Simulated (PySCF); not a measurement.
Job file and geometry (Å, from GFN2-xTB) of an NMR shielding run on `InChI=1S/C2H7FSeSi/c1-2(3)4-5/h2H,1,5H3/t2-/m0/s1`, PySCF 2.14.0, density-fitted response routines, GIAO PBE0/pcSseg-1 NMR shielding, non-relativistic, gas phase; density fitting, a coarse starting grid and PySCF grid level 2 are the driver's defaults:

```
$ OMP_NUM_THREADS=1 python probes_run.py task.json out

{"job": {"kind": "nmr", "xc": "PBE0", "basis": "pcSseg-1"}, "charge": 0, "multiplicity": 1}
C     -1.593248    -0.248463    -0.685324
C     -0.999818    -0.017356     0.684864
F     -0.357137    -1.143450     1.122439
Se     0.306701     1.488724     0.701258
Si     2.152750     0.302784     0.042481
H     -0.810305    -0.487287    -1.402336
H     -2.299108    -1.076884    -0.647293
H     -2.110800     0.651066    -1.008890
H     -1.762489     0.227051     1.432832
H      3.096730     1.343581    -0.341292
H      1.766462    -0.535541    -1.089725
H      2.611460    -0.504911     1.164960
```

Problem. What does the program print?

Solution. 
```
coarse grid: 46712 points
cycle   1  E = -2870.3832435735  dE = -7.327e-01  |g| = 7.994e-01  |ddm| = 3.103e+00
cycle   2  E = -2870.3581469521  dE =  2.510e-02  |g| = 7.445e-01  |ddm| = 7.456e-01
cycle   3  E = -2870.4307604291  dE = -7.261e-02  |g| = 2.110e-01  |ddm| = 5.098e-01
cycle   4  E = -2870.4375264318  dE = -6.766e-03  |g| = 4.085e-02  |ddm| = 1.382e-01
cycle   5  E = -2870.4378103875  dE = -2.840e-04  |g| = 8.814e-03  |ddm| = 3.602e-02
cycle   6  E = -2870.4378308659  dE = -2.048e-05  |g| = 1.405e-03  |ddm| = 9.127e-03
cycle   7  E = -2870.4378312044  dE = -3.385e-07  |g| = 8.493e-04  |ddm| = 2.145e-03
final grid: 96624 points
cycle   8  E = -2870.4378309795  dE =  1.490e-07  |g| = 1.255e-03  |ddm| = 2.401e-03
cycle   9  E = -2870.4378305769  dE =  4.026e-07  |g| = 1.824e-03  |ddm| = 2.878e-03
cycle  10  E = -2870.4378313443  dE = -7.674e-07  |g| = 6.470e-05  |ddm| = 1.729e-03
cycle  11  E = -2870.4378313453  dE = -9.481e-10  |g| = 9.127e-06  |ddm| = 6.549e-05
converged SCF energy = -2870.4378313453

GIAO shielding tensors (ppm)
atom      isotropic    diamagn.    paramagn.     s11        s22        s33       span
  0 C      157.750     249.066     -91.316    133.141    157.008    183.100     49.959
  1 C       84.861     241.294    -156.433     39.340     79.473    135.769     96.428
  2 F      351.999     475.927    -123.928    298.474    351.639    405.884    107.410
  3 Se    1793.567    3002.295   -1208.728   1198.016   1545.876   2636.809   1438.793
  4 Si     416.285     878.943    -462.659    376.915    421.675    450.264     73.349
  5 H       29.405      30.587      -1.183     25.151     30.024     33.039      7.888
  6 H       29.778      28.506       1.272     25.397     26.559     37.377     11.980
  7 H       30.307      29.520       0.787     25.605     29.004     36.311     10.707
  8 H       25.434      29.262      -3.828     22.570     23.916     29.817      7.248
  9 H       27.220      28.289      -1.068     23.416     24.797     33.449     10.033
 10 H       26.855      29.152      -2.297     22.522     25.790     32.252      9.730
 11 H       27.002      28.523      -1.521     22.454     24.885     33.667     11.213
```

Relativistic effects, spin–orbit coupling among them, are left out; they matter for Se and for the light atoms bonded to it.

Size and cost of the density-fitted run: 151 basis functions, 31 s wall time on 1 thread of an Arm Neoverse N1, shared host; peak memory 0.67 GiB.
